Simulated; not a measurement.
The numbers below are computed, except where a source is named.
The radon ion Rn1.5+, configuration [Hg] 6p(up 2.25, down 2.25) (fractional occupations, a model configuration). Level of theory: scalar-relativistic Kohn-Sham, PBEsol, spin-polarised, spherical densities, finite nucleus; Fermi nuclear charge, rms radius 5.6915 fm (a radial shooting solver on a logarithmic mesh with Libxc functionals).

X-ray form factor f0, the Fourier transform of the density (f0(0) = 84.5):

sin(theta)/lambda (1/angstrom)  f0 (electrons)
0.05                                    83.425
0.1                                     80.534
0.15                                    76.593
0.2                                     72.342
0.25                                    68.225
0.3                                     64.403
0.4                                     57.609
0.5                                     51.714
0.6                                     46.605
0.8                                     38.480
1                                       32.332
1.25                                    26.272
1.5                                     21.627
2                                       16.058

Time and hardware: the calculation behind this took 0.3 s (wall time) on one thread (processor not recorded).
